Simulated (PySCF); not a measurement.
Correlation energy of Mt⁷³⁺ (meitnerium, charge +73)

Starting occupation: [Kr]. Calculation: PySCF 2.14, in an uncontracted even-tempered set (17 s from 6.7 bohr⁻², ratio 2.6; 16 p from 8.7 bohr⁻², ratio 2.6; 11 d from 8.7 bohr⁻², ratio 2.6; 5 f from 9 bohr⁻², ratio 2.8); X2C-1e with screened-nucleus spin-orbit coupling, Gaussian nucleus. Frozen: [Ar] 3d10; 8 electrons correlated; the 110 highest virtual spinors left out.

MP2 pair energies summed by pair of shells (mhartree):

| pair | energy | share (%) |
| --- | --- | --- |
| 4p3/2-4p3/2 | -147.07 | 44.4 |
| 4p1/2-4p3/2 | -99.85 | 30.2 |
| 4p3/2-4s1/2 | -32.48 | 9.8 |
| 4p1/2-4p1/2 | -24.03 | 7.3 |
| 4p1/2-4s1/2 | -16.68 | 5.0 |
| 4s1/2-4s1/2 | -10.87 | 3.3 |

Total MP2 correlation energy: -330.98 mhartree.

The virtual space was cut to 74 spinors, which keep -326.15 of the -330.98 mhartree of MP2 correlation.

```json
{"level": "CCSD", "correlation energy (mhartree)": "-341.37"}
{"level": "(T)", "correlation energy (mhartree)": "-0.95"}
{"level": "CCSD(T)", "correlation energy (mhartree)": "-342.32"}
```

Diagnostics: T1 = 5.8e-05, largest double amplitude 0.025.

Cost of the coupled-cluster step: 67 s of wall time on 1 thread of Neoverse-V2 (shared host), for 8 occupied and 74 virtual spinors.

At this charge the one-electron X2C treatment keeps the bare 1/r₁₂, with no two-electron picture change or Breit term. The effect here is smaller than on the frozen 1s shell.
